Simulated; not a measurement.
The gradient vanishes at this geometry of [TaH6]− (point group D2d).

```xyz
7

Ta     0.0000     0.0000     0.0000
H     -0.7716     0.0000     1.6332
H     -0.7716     0.0000    -1.6332
H      1.8900     0.0000     0.0000
H      0.7716     1.6332     0.0000
H     -1.8900     0.0000     0.0000
H      0.7716    -1.6332     0.0000
```
Charge -1, spin multiplicity 1.

Q: A frequency calculation with PBE/def2-TZVPD with def2 ECPs, restricted follows. What does it show?

A: Saddle of order 2, 499i, 499i cm⁻¹. Vibrational wavenumbers (cm⁻¹): 499i, 499i, 294, 294, 601, 699, 755, 917, 917, 1339, 1579, 1696 (the lowest ones). The lowest imaginary mode moves mainly H6, H2, H3. Stepping along the imaginary modes and relaxing lowers the energy by 0.68 eV: the bonds are kept, in a shape that is six-coordinate with largest angles of 127° and 127° (that point against this one: H–Ta 1.79/1.84 against 1.81/1.89 Å; sorted bond angles differing by up to 53°), and the point group is then C3v (minimum). Spin–orbit coupling is left out, which matters for heavy atoms.
